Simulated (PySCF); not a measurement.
## Yb(CN)3 relaxed at several levels

Computed with PySCF 2.14.0, def2-SVP on the ligands, density fitting, scalar-relativistic core potentials, no spin-orbit coupling, vacuum. Each row is relaxed at its own level from the same template. Distances are means of the shortest metal–ligand contacts, charges and spins Mulliken's; removal energies are rigid, with the ligand's formal charge and no counterpoise, so too large; for an anion taken off a cation in vacuum most of it is the attraction of opposite charges, and multiply charged cations can part far more cheaply with an electron moved from ligand to metal. lcecp potentials hold a fixed number of 4f electrons in the core, out of states, spins and gaps.

```json
{"level": "BP86", "basis on the metal": "lcecp-1-SVP with ECP59", "point group": "D3h", "M–CN (Å)": "2.301", "charge on M (e)": "1.19", "removal of one CN (eV)": "9.08", "strongest infrared band, degenerate modes summed (cm⁻¹)": "2164", "unstable modes (below −25 cm⁻¹)": "0 (lowest -7 cm⁻¹, within noise)"}
{"level": "TPSS", "basis on the metal": "lcecp-1-SVP with ECP59", "point group": "D3h", "M–CN (Å)": "2.308", "charge on M (e)": "1.34", "removal of one CN (eV)": "9.10", "strongest infrared band, degenerate modes summed (cm⁻¹)": "–", "unstable modes (below −25 cm⁻¹)": "not given"}
```

**Question.** What does the calculation give for PBE0, lcecp-1-SVP with ECP59?

**Answer.** point group: D3h, M–CN (Å): 2.299, charge on M (e): 1.38, removal of one CN (eV): 9.17, strongest infrared band, degenerate modes summed (cm⁻¹): 2288, unstable modes (below −25 cm⁻¹): 0.
```xyz
7

Yb    0.0000    0.0000    0.0000
C     2.2992    0.0000    0.0000
N     3.4652    0.0000    0.0000
C    -1.1496    1.9911    0.0000
N    -1.7326    3.0010    0.0000
C    -1.1496   -1.9911    0.0000
N    -1.7326   -3.0010    0.0000
```

Members with unstable modes aren't minima as they stand: saddle points kept by symmetry or, where the modes are soft, flat surfaces and noise. One start shape was tried for each, so a minimum needn't be the lowest isomer.

Run times: 11 timed runs behind this (inputs of 7 atoms) needed 1 to 47 s of wall time each (median 22 s), on 2 threads of Arm Neoverse V1 or Arm Neoverse V2. The hosts were shared, so the times are rough.
